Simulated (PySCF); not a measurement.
**Run times: radon in x2c-TZVPPall-2c**

Measured wall times of calculations with PySCF 2.14 in x2c-TZVPPall-2c (11s11p9d3f, 110 functions), with two-component X2C-1e, run from one Python driver. Hardware: 1 thread of Neoverse-V2 on a shared host, 1.3 GiB allowed. The two-electron integrals over 110 functions were computed once and kept in memory (13 CPU seconds with the set-up); the times below exclude them.

Launch command (the driver calls PySCF for each step listed in the task file):

```bash
OMP_NUM_THREADS=1 python sorun2.py TASK.json OUT
```

```tsv
species	step	iterations	wall time (s)
Rn³⁺ [Xe] 4f14 5d10 6s2 6p3	GHF, spin-free	7	5.5
Rn³⁺ [Xe] 4f14 5d10 6s2 6p3	GMP2 (23 electrons), spin-free		2.8
Rn³⁺ [Xe] 4f14 5d10 6s2 6p3	GMP2 (23 electrons), screened spin-orbit		2
Rn⁴⁺ [Xe] 4f14 5d10 6s2 6p2	GHF, spin-free	7	5.5
Rn⁴⁺ [Xe] 4f14 5d10 6s2 6p2	GMP2 (22 electrons), spin-free		1.8
Rn⁴⁺ [Xe] 4f14 5d10 6s2 6p2	GHF, screened spin-orbit	7	12
Rn⁴⁺ [Xe] 4f14 5d10 6s2 6p2	GMP2 (22 electrons), screened spin-orbit		1.8
```

Task: Roughly how long does GHF, screened spin-orbit take for Rn³⁺ [Xe] 4f14 5d10 6s2 6p3 here?

Result: About 13 s.

Peak memory of the process: 0.55 GiB. Times on a shared host vary from run to run.
